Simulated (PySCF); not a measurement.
## Telling isomers of C$_{6}$H$_{11}$NSi apart by NMR

Computed data (PySCF): GFN2-xTB geometry, PBE0/pcSseg-1 with gauge-including orbitals. Relativity neglected, equivalent nuclei averaged, in vacuum, one conformer.

Scale: $^{1}$H and $^{13}$C vs TMS (reference shieldings calculated alike). Where no couplings were computed, multiplicities follow the n + 1 count of equivalent neighbours, and m marks all less simple cases (inequivalent or close neighbours, rings, F or P nearby). Shifts are as computed. Against solution values, carbons near 30 ppm lie about +3 ppm off and those near 130 ppm about +5 ppm. Of 1211 compounds with measured shifts, 218 miss one by over three times the rms of a fit or turn the order of signals round; such compounds aren't used in these exercises. OH and NH positions are gas-phase values without hydrogen bonding to other molecules.

(1) Tabulate the signals of `C=CC/N=C\C(=C)[SiH3]`, `C#C[C@](C)(C=C)N[SiH3]`, `C=C[Si@@H](N=C)C1CC1`, `CC[Si@H]1C[C@H](C#N)C1`, `C=CCN([SiH3])C1=CC1`, `CN(C)C1=C[SiH2]C=C1` and their relative energies.

(2) What is the quickest way to tell C=CC/N=C\C(=C)[SiH3] from C=C[Si@@H](N=C)C1CC1?

(3) What is the quickest way to tell C#C[C@](C)(C=C)N[SiH3] from C=C[Si@@H](N=C)C1CC1?

(4) What is the quickest way to tell CC[Si@H]1C[C@H](C#N)C1 from C=CCN([SiH3])C1=CC1?

Answers

(1) 
```tsv
SMILES	carbon types	δC	δH	E rel. (kcal/mol)
C=CC/N=C\C(=C)[SiH3]	1×C 2×CH 3×CH2	169.3, 153.3, 146.9, 137.9, 121.3, 62.1	8.35 (s, 1H), 6.58 (m, 1H), 6.17 (br s, 1H), 5.96 (br s, 1H), 5.32 (m, 1H), 5.27 (m, 1H), 4.57 (d, 2H), 4.18 (s, 3H)	41.5
C#C[C@](C)(C=C)N[SiH3]	2×C 2×CH 1×CH2 1×CH3	151.0, 118.5, 92.6, 80.0, 53.4, 30.3	6.31 (m, 1H), 5.96 (m, 1H), 5.32 (m, 1H), 4.71 (s, 3H), 1.97 (s, 1H), 1.63 (s, 3H), 0.61 (br s, 1H)	46.6
C=C[Si@@H](N=C)C1CC1	2×CH 4×CH2	175.4, 141.8, 141.7, 2.5, 1.9, -2.4	8.84 (m, 1H), 8.79 (m, 1H), 6.49 (m, 1H), 6.46 (m, 1H), 5.96 (m, 1H), 5.24 (m, 1H), 0.68 (m, 1H), 0.56 (m, 1H), 0.55 (m, 1H), -0.13 (m, 1H), -0.19 (m, 1H)	21.1
CC[Si@H]1C[C@H](C#N)C1	1×C 1×CH 3×CH2 1×CH3	130.0, 20.0, 18.7, 11.9, 9.2	5.12 (m, 1H), 3.05 (m, 1H), 1.82 (m, 2H), 1.76 (m, 2H), 1.11 (m, 3H), 0.98 (m, 2H)	0.0
C=CCN([SiH3])C1=CC1	1×C 2×CH 3×CH2	141.0, 130.9, 125.3, 70.7, 58.1, 12.8	6.14 (m, 1H), 5.50 (m, 1H), 5.43 (m, 1H), 5.14 (t, 1H), 4.95 (s, 3H), 3.80 (d, 2H), 1.46 (m, 2H)	55.7
CN(C)C1=C[SiH2]C=C1	1×C 3×CH 2×CH3	170.0, 152.0, 138.8, 85.5, 41.2	7.30 (d, 1H), 6.45 (m, 1H), 4.74 (m, 2H), 3.85 (t, 1H), 2.84 (s, 6H)	13.0
```

Energies are electronic energies at PBE0/pcSseg-1 on these geometries, without zero-point or thermal terms, each for the one conformer computed, which needn't be the lowest.

(2) Both give the same number of carbon signals, but DEPT or the intensities differ. The first has a fully substituted alkene carbon (C) at 153.3 ppm, the second a three-membered-ring carbon (CH2) at 1.9 ppm. Their most deshielded carbons lie at 169.3 and 175.4 ppm. In the proton spectra the most deshielded non-exchanging signals are 8.35 (s, 1H) and 8.84 (m, 1H).

(3) Both give the same number of carbon signals, but DEPT or the intensities differ. The first has an alkyne carbon (C) at 92.6 ppm, the second a three-membered-ring carbon (CH2) at 2.5 ppm. Their most deshielded carbons lie at 151.0 and 175.4 ppm. In the proton spectra the most deshielded non-exchanging signals are 6.31 (m, 1H) and 8.84 (m, 1H).

(4) Count the carbon signals: 5 against 6. The first has a methyl carbon (CH3) at 9.2 ppm, the second an alkene CH at 141.0 ppm. Their most deshielded carbons lie at 130.0 and 141.0 ppm. In the proton spectra the most deshielded non-exchanging signals are 5.12 (m, 1H) and 6.14 (m, 1H).

Timing: 6 timed runs behind this (PBE0/pcSseg-1 NMR shielding; inputs of 19 atoms) needed 39 s to 2.1 min of wall time each (median 51 s), on one thread of various AMD EPYC, Arm Neoverse and Intel Xeon processors. The hosts were shared with other jobs.
